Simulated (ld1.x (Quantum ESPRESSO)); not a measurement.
**hydrogen: PAW pseudisation with LDA (PZ), fully relativistic reference atom.**

The input file (ld1.x (Quantum ESPRESSO) 7.5):

```
&input
   title='H', zed=1., rel=2, dft='PZ', iswitch=3,
   config='1s1', rel_dist='average',
   nld=1, rlderiv=1.50, eminld=-2.0, emaxld=5.0, deld=0.02
 /
 &inputp
   pseudotype=3, lpaw=.true., tm=.true., lloc=-1, rcloc=1.15,
   nlcc=.false.,
   which_augfun='PSQ', rmatch_augfun_nc=.true.,
   file_pseudopw='H.UPF', file_wfcaegen='ae.wfc', file_wfcncgen='nc.wfc', file_beta='beta', file_chi='chi', file_wfcusgen='us.wfc'
 /
2
1S  1  0   1.00   0.00  1.20  1.35  0.0
1S  1  0   0.00  -0.15  1.20  1.35  0.0
 &test
   configts(1)='1s1'
 /
```

Command:

```bash
ld1.x < H.in > H.out
```

Output (shortened: banner, matrices, multipoles, cross overlaps and the repeated all-electron block are left out):

```
Program LD1 v.7.5
     --------------------------- All-electron run ----------------------------

     H
     dirac relativistic calculation

     atomic number is  1.00
     dft =PZ   lsd =0 sic =0 latt =0  beta=0.20 tr2=1.0E-14
     Exchange-correlation= PZ
                           (   1   1   0   0   0   0   0)
     mesh = 929 r(mesh) =  99.48432 a.u. xmin = -7.00 dx = 0.01250
     1 Ry =  13.60569312 eV, c = 137.03599908

     n l j   nl                  e(Ry)          e(Ha)          e(eV)
     Spin orbit split results
     1 0 0.5 1S 1( 1.00)        -0.4673        -0.2337        -6.3583
     Averaged results
     1 0     1S 1( 1.00)        -0.4673        -0.2337        -6.3583

     final scf error:  5.8E-15 reached in  16 iterations

     Etot =      -0.891798 Ry,      -0.445899 Ha,     -12.133529 eV

     Ekin =       0.849694 Ry,       0.424847 Ha,      11.560679 eV
     Encl =      -1.841633 Ry,      -0.920816 Ha,     -25.056688 eV
     Eh   =       0.565572 Ry,       0.282786 Ha,       7.694996 eV
     Exc  =      -0.465431 Ry,      -0.232716 Ha,      -6.332516 eV

     normalization and overlap integrals

     s(1S/1S) =  1.000000  <r> =   1.6732  <r2> =    3.8157  r(max) =   1.0513

     ------------------------ End of All-electron run ------------------------

     --------------------- Generating PAW atomic setup --------------------

      Generating local potential from pseudized AE potential:
      Matching radius rcloc =   1.1500

      Local pseudo, rcloc= 1.162 Estimated cut-off energy=    17.01 Ry

      Computing core charge for PAW:
      Integrated core pseudo-charge :   0.00

     Fully relativistic calculation: |psi|^2

     Wfc 1S LC norm =  0.99998869 SC norm =  0.00000709 missing  0.00000422
     Speed at rcutus      0.454 a.u.,  v/c =  0.003314,  (v/c)^2 =  0.00001098
      Wfc-us  1S rcutus= 1.350  Estimated cut-off energy=    24.92 Ry
      Wfc-us  1S rcutus= 1.350  Estimated cut-off energy=    25.92 Ry

     Required augmentation: PSQ   radius:    1.350000

     Q pseudized with Bessel functions
     Expected ecutrho=     111.5160 due to l1=  0   l2=  0

     Estimated PAW energy =   -0.891799 Ryd

     ------------------- End of pseudopotential generation -------------------

     Computing logarithmic derivative in   1.50121
     Computing logarithmic derivative in   1.50121
     Computing the partial wave expansion
     R is outside the sphere for l=    0 j= 0.50
     R is outside the sphere for l=    0 j= 0.50

     ---------------------- Testing the pseudopotential ----------------------

     H
     dirac relativistic calculation

     atomic number is  1.00   valence charge is  1.00
     dft = SLA  PZ   NOGX NOGC   lsd =0 sic =0 latt =0  beta=0.20 tr2=1.0E-14
     mesh = 929 r(mesh) =  99.48432 xmin = -7.00 dx = 0.01250

     n l  j  nl             e AE (Ry)       e PS (Ry)    De AE-PS (Ry)
     1 0 0.5 1S   1( 1.00)       -0.46733       -0.46733        0.00000

     eps = 2.9E-16  iter =  3

     Etot =      -0.891798 Ry,      -0.445899 Ha,     -12.133529 eV
     Etotps =    -0.891801 Ry,      -0.445900 Ha,     -12.133567 eV

     Ekin =       0.849697 Ry,       0.424848 Ha,      11.560711 eV
     Encl =      -1.841638 Ry,      -0.920819 Ha,     -25.056763 eV
     Ehrt =       0.565573 Ry,       0.282787 Ha,       7.695015 eV
     Ecxc =      -0.465432 Ry,      -0.232716 Ha,      -6.332530 eV

     ---------------------- End of pseudopotential test ----------------------
```

Generation and configuration tests took about 1.9 s on one core of a shared server CPU.

Transferability test of the new file with ld1.x, input:

```
&input
   title='H', zed=1., rel=2, dft='PZ', iswitch=2,
   config='1s1', rel_dist='average'
 /
 &test
   file_pseudo='H.UPF', nconf=2,
   configts(1)='1s1',
   configts(2)='1s0.5'
 /
```

```bash
ld1.x < H.test.in > H.test.out
```

Pseudopotential blocks of its output, shortened (energy terms left out):

```
     ---------------------- Testing the pseudopotential ----------------------

     n l  j  nl             e AE (Ry)       e PS (Ry)    De AE-PS (Ry)
     1 0 0.5 1S   1( 1.00)       -0.46733       -0.46733        0.00000

     eps = 2.9E-16  iter =  3

     Etot =      -0.891798 Ry,      -0.445899 Ha,     -12.133529 eV
     Etotps =    -0.891801 Ry,      -0.445900 Ha,     -12.133567 eV

     ---------------------- End of pseudopotential test ----------------------

          ---------------------- Testing the pseudopotential ----------------------

     n l  j  nl             e AE (Ry)       e PS (Ry)    De AE-PS (Ry)
     1 0 0.5 1S   1( 0.50)       -0.90669       -0.90670        0.00001

     eps = 4.7E-16  iter =  4

     Etot =      -0.550413 Ry,      -0.275206 Ha,      -7.488747 eV
     Etotps =    -0.550413 Ry,      -0.275207 Ha,      -7.488755 eV
     dEtot_ae =       0.341385 Ry
     dEtot_ps =       0.341387 Ry,   Delta E=      -0.000002 Ry

     ---------------------- End of pseudopotential test ----------------------
```
